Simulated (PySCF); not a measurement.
Constitutional and geometric isomers with formula C2H10Si2. Gas-phase values, no solvent. One relaxed conformer stands for each flexible species; it need not be the lowest. Strings in code marks are SMILES.

Computed with PBE-D3(BJ)/def2-TZVP // PBE0-D3(BJ)/def2-TZVP run with PySCF. 

| species | HOMO (eV) | LUMO (eV) |
|---|---|---|
| `C[SiH2][SiH2]C` (C–Si–Si–C torsion 180°) | -6.57 | -0.73 |
| `C[SiH](C)[SiH3]` | -6.62 | -0.40 |
| `CC([SiH3])[SiH3]` | -7.09 | -0.50 |
| `CC[SiH2][SiH3]` (C–C–Si–Si torsion 59°) | -6.83 | -0.67 |
| `C[SiH2]C[SiH3]` (C–Si–C–Si torsion 61°) | -7.32 | -0.25 |
| `C(C[SiH3])[SiH3]` (Si–C–C–Si torsion 180°) | -6.82 | -0.42 |
